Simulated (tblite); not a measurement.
Calculated harmonic vibrations of the isolated species, GFN2-xTB (tblite), most abundant isotopes, no scaling. Against measured fundamentals such values can be off by several per cent, at times by over 20. Modes of hydrogen on silicon can be 10 to 20 % off. One conformer each. Thermal functions are those of the rigid rotor and harmonic oscillator, without mixing of conformers.

Task: Order these by their zero-point energy, highest first (kcal/mol).
A. `C=N[C@@H]1C=CC(C#N)=C1`
B. `O=C1CCSC[C@H]1CF`
C. `C[S@](=O)CS(C)(=O)=O`
D. `O=C=Nc1ccccc1`
E. `C=CP(C)[SiH](C)C`
F. `CO[Si@@H]1[C@@H]([SiH3])[SiH2]N1C`
G. `C=C/C(C)=C(\C(=O)F)C(F)(F)F`

Result: E (101.0), F (93.8), B (88.0), G (73.0), C (71.6), A (68.6), D (63.3).

```json
{"SMILES": "C=CP(C)[SiH](C)C", "atoms": "20", "mass (u)": "132.05", "symmetry number": "1", "modes under 300 cm⁻¹": "11", "ZPE (kcal/mol)": "101.0", "S translation (cal/(mol K))": "40.6", "S rotation": "29.2", "S vibration": "40.3", "S": "110.0", "Cp": "44.2"}
{"SMILES": "CO[Si@@H]1[C@@H]([SiH3])[SiH2]N1C", "atoms": "21", "mass (u)": "163.03", "symmetry number": "1", "modes under 300 cm⁻¹": "12", "ZPE (kcal/mol)": "93.8", "S translation (cal/(mol K))": "41.2", "S rotation": "30.3", "S vibration": "44.6", "S": "116.1", "Cp": "49.7"}
{"SMILES": "O=C1CCSC[C@H]1CF", "atoms": "18", "mass (u)": "148.04", "symmetry number": "1", "modes under 300 cm⁻¹": "6", "ZPE (kcal/mol)": "88.0", "S translation (cal/(mol K))": "40.9", "S rotation": "29.7", "S vibration": "24.1", "S": "94.7", "Cp": "35.2"}
{"SMILES": "C=C/C(C)=C(\\C(=O)F)C(F)(F)F", "atoms": "18", "mass (u)": "182.04", "symmetry number": "1", "modes under 300 cm⁻¹": "9", "ZPE (kcal/mol)": "73.0", "S translation (cal/(mol K))": "41.5", "S rotation": "30.7", "S vibration": "38.1", "S": "110.3", "Cp": "45.7"}
{"SMILES": "C[S@](=O)CS(C)(=O)=O", "atoms": "16", "mass (u)": "155.99", "symmetry number": "1", "modes under 300 cm⁻¹": "9", "ZPE (kcal/mol)": "71.6", "S translation (cal/(mol K))": "41.1", "S rotation": "29.1", "S vibration": "27.8", "S": "98.0", "Cp": "38.8"}
{"SMILES": "C=N[C@@H]1C=CC(C#N)=C1", "atoms": "15", "mass (u)": "118.05", "symmetry number": "1", "modes under 300 cm⁻¹": "5", "ZPE (kcal/mol)": "68.6", "S translation (cal/(mol K))": "40.2", "S rotation": "28.8", "S vibration": "20.4", "S": "89.4", "Cp": "31.9"}
{"SMILES": "O=C=Nc1ccccc1", "atoms": "14", "mass (u)": "119.04", "symmetry number": "1", "modes under 300 cm⁻¹": "3", "ZPE (kcal/mol)": "63.3", "S translation (cal/(mol K))": "40.3", "S rotation": "28.7", "S vibration": "17.0", "S": "86.0", "Cp": "29.6"}
```

Entropies and Cp are for 298.15 K and 1 bar.

Timing: 4 of the runs behind this (GFN2-xTB harmonic vibrations; inputs of 16 to 21 atoms) needed 0.91 to 2.4 s of wall time each, on one thread of various Arm Neoverse and Intel Xeon processors. The hosts were shared, so the times are rough.
